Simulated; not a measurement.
Problem. The table gives one normalised radial function P(r) = r R(r) of Ac3+ in [Xe] 4f14 5d9.75 6s2 6p6 7p0.25 (r in bohr). Method: scalar-relativistic Kohn-Sham, RPBE, spin-polarised, spherical densities, point nucleus; open shells are filled with parallel spins first (spin-orbit coupling, left out, can overturn this in heavy ions); computed with a radial shooting solver on a logarithmic mesh with Libxc functionals.

r,P
0.001469,0.0034
0.002374,0.0074
0.003836,0.0157
0.0062,0.0324
0.00994,0.0624
0.01606,0.1088
0.02596,0.1526
0.04195,0.1283
0.0678,-0.0401
0.1096,-0.2155
0.1771,-0.0001
0.2862,0.3065
0.4625,-0.1721
0.7474,-0.3876
1.198,0.4942
1.936,0.8330
3.129,0.3023
5.057,0.0253
8.173,0.0002
13.21,0.0000

Which n and l does it have? It may be an empty orbital.

Solution. n = 6, l = 1: the number of nodes gives n - l - 1 = 4, the rise at small r (about r^(l+1), flatter next to the nucleus through relativity) gives l, and the extent must fit the shell. The curve is that of 6p up; the table hardly tells the two spins apart. 6p up: eigenvalue -42.765 eV, 4 radial nodes at r = 0.0622, 0.177, 0.411, 0.948 bohr, <r> = 1.90 bohr, 90 % of the charge inside 2.71 bohr.

The run behind this took 0.38 s on one thread (processor not recorded).
